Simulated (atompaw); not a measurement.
An all-electron radial function and its pseudo partner (protactinium (Pa))

Columns: radius, all-electron u(r) and pseudo u(r) of the 7p shell (level -15.61 eV) of protactinium in the configuration [Xe] 4f14 5d10 5f2 6s2 6p6 6d0 7s0 7p0; LDA (PW92), scalar-relativistic, PAW (atompaw) scheme, atompaw 4.2.0.5.

```json
{"r (bohr)": "0.115", "all-electron": "0.1029", "pseudo": "-0.0040"}
{"r (bohr)": "0.231", "all-electron": "-0.1211", "pseudo": "-0.0158"}
{"r (bohr)": "0.346", "all-electron": "-0.0805", "pseudo": "-0.0345"}
{"r (bohr)": "0.462", "all-electron": "0.1095", "pseudo": "-0.0592"}
{"r (bohr)": "0.577", "all-electron": "0.2099", "pseudo": "-0.0878"}
{"r (bohr)": "0.692", "all-electron": "0.1857", "pseudo": "-0.1185"}
{"r (bohr)": "0.808", "all-electron": "0.0815", "pseudo": "-0.1495"}
{"r (bohr)": "0.923", "all-electron": "-0.0484", "pseudo": "-0.1780"}
{"r (bohr)": "1.038", "all-electron": "-0.1688", "pseudo": "-0.2021"}
{"r (bohr)": "1.154", "all-electron": "-0.2620", "pseudo": "-0.2198"}
{"r (bohr)": "1.269", "all-electron": "-0.3196", "pseudo": "-0.2289"}
{"r (bohr)": "1.385", "all-electron": "-0.3432", "pseudo": "-0.2283"}
{"r (bohr)": "1.500", "all-electron": "-0.3363", "pseudo": "-0.2169"}
{"r (bohr)": "1.615", "all-electron": "-0.3049", "pseudo": "-0.1945"}
{"r (bohr)": "1.731", "all-electron": "-0.2542", "pseudo": "-0.1607"}
{"r (bohr)": "1.846", "all-electron": "-0.1902", "pseudo": "-0.1170"}
{"r (bohr)": "1.962", "all-electron": "-0.1170", "pseudo": "-0.0638"}
{"r (bohr)": "2.077", "all-electron": "-0.0395", "pseudo": "-0.0039"}
{"r (bohr)": "2.192", "all-electron": "0.0393", "pseudo": "0.0611"}
{"r (bohr)": "2.308", "all-electron": "0.1176", "pseudo": "0.1296"}
{"r (bohr)": "2.423", "all-electron": "0.1921", "pseudo": "0.1977"}
{"r (bohr)": "2.538", "all-electron": "0.2618", "pseudo": "0.2640"}
{"r (bohr)": "2.654", "all-electron": "0.3263", "pseudo": "0.3269"}
{"r (bohr)": "2.769", "all-electron": "0.3837", "pseudo": "0.3838"}
{"r (bohr)": "2.885", "all-electron": "0.4346", "pseudo": "0.4346"}
{"r (bohr)": "3.000", "all-electron": "0.4781", "pseudo": "0.4781"}
```

(1) How many radial nodes do the two functions have?

(2) Is the pseudo-wave norm-conserving?

Answers

(1) The all-electron 7p function has n − l − 1 = 5 (the table is too coarse to show those close to the nucleus); the pseudo-wave has 1, since 1 lower shell of the same l stays in the valence.

(2) No, it belongs to a PAW set: the norm inside the radius is not constrained, and the difference is carried by the augmentation charge.

Timing: the atompaw run behind this took 8.6 s on one thread (processor not recorded).
